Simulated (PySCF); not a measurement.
**Question.** What does the PBE0-D3(BJ)/def2-SVP structure of `CN(C)[SiH2][SeH]` look like in three dimensions?

**Answer.** 
```
atom  x, y, z in Å
C1    -1.554   -0.582    0.766
N2    -0.382    0.173    0.402
C3    -0.579    1.600    0.341
Si4    1.067   -0.567   -0.172
Se5    2.887    0.402    0.839
H6    -1.954   -0.247    1.741
H7    -2.371   -0.481    0.024
H8    -1.315   -1.653    0.853
H9    -1.252    1.901   -0.487
H10   -1.023    1.976    1.281
H11    0.384    2.115    0.207
H12    1.341   -0.425   -1.639
H13    0.948   -2.011    0.180
H14    3.559    0.664   -0.441
```

Any rigid rotation of these coordinates is as good. Atoms count from 1 in this order. Se5 (selenium bonded to Si and H) is bent (angle 93.1°). N2 (silicon-bound nitrogen) is almost planar (angles 122.8°, 121.7° and 114.7°, sum 359.2°, 0.08 Å off the plane of its three neighbours). Of the pairs four or more bonds apart, H8···H13 is among the closest relative to their van der Waals radii: 2.39 Å, 100 % of the sum of Bondi's values. Si4 (SiH2 silicon) is distorted tetrahedral (angles from 104.3° to 116.0°).

Bonds between heavy atoms (Å): C1–N2 1.441, N2–C3 1.442, N2–Si4 1.726, Si4–Se5 2.296.

Computed with PBE0-D3(BJ)/def2-SVP geometry optimisation, gas phase in PySCF.

Point group: C1 (no symmetry element, even within 0.4 Å). No PBE0-D3(BJ)/def2-SVP frequencies stand behind this structure, so it isn't proved a minimum. The numbers are those of one conformer (C1–N2–Si4–Se5 -136°, N2–Si4–Se5–H -128°).

The PBE0-D3(BJ)/def2-SVP geometry optimisation behind this (14 atoms in its input) took 3.2 min of wall time on one thread of Intel Xeon Platinum 8259CL, with a peak memory of 0.6 GiB. The host was shared with other jobs.
